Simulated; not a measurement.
The numbers below are computed, except where a source is named.
Cm67+, configuration [Ar] 3d10 4s1.

Code: a radial shooting solver on a logarithmic mesh with Libxc functionals. Model: scalar-relativistic Kohn-Sham, PBE, spin-polarised, spherical densities, finite nucleus; open shells are filled with parallel spins first (spin-orbit coupling, left out, can overturn this in heavy ions); Fermi nuclear charge, rms radius 5.8153 fm.

Energy parts (eV):
part                       energy
total                  -737461.77
kinetic                 901436.89
electron-nucleus      -1737360.93
Hartree                 107665.07
exchange-correlation     -9202.80

Orbitals (lengths in bohr, moments of r in powers of bohr):
orbital  occ.  eigenvalue (eV)       <r^4>
1s up       1        -133133.7   1.556e-07
1s down     1        -133131.6   1.556e-07
2s up       1        -28808.60  0.00002063
2s down     1        -28807.31  0.00002063
2p up       3        -24370.86  0.00001952
2p down     3        -24369.63  0.00001952
3s up       1        -10370.40   0.0006706
3s down     1        -10368.14   0.0006699
3p up       3        -9132.101   0.0007972
3p down     3        -9129.651   0.0007959
3d up       5        -8176.745   0.0005907
3d down     5        -8174.629   0.0005895
4s up       1        -5192.386    0.008882
4s down     0        -5182.773    0.008856

The highest occupied level is 4s up at -5192.4 eV. The density falls to 0.001 e/bohr^3 at r = 0.64 bohr. For comparison, the ionisation energy in NIST's Atomic Spectra Database is 5200 eV (theoretical). In exact Kohn-Sham theory the highest level is minus the ionisation energy, but local and semilocal functionals leave it too shallow, through self-interaction and a potential that decays too fast; potentials with the right tail come closer.

The run behind this needed 0.14 s on one thread (processor not recorded).
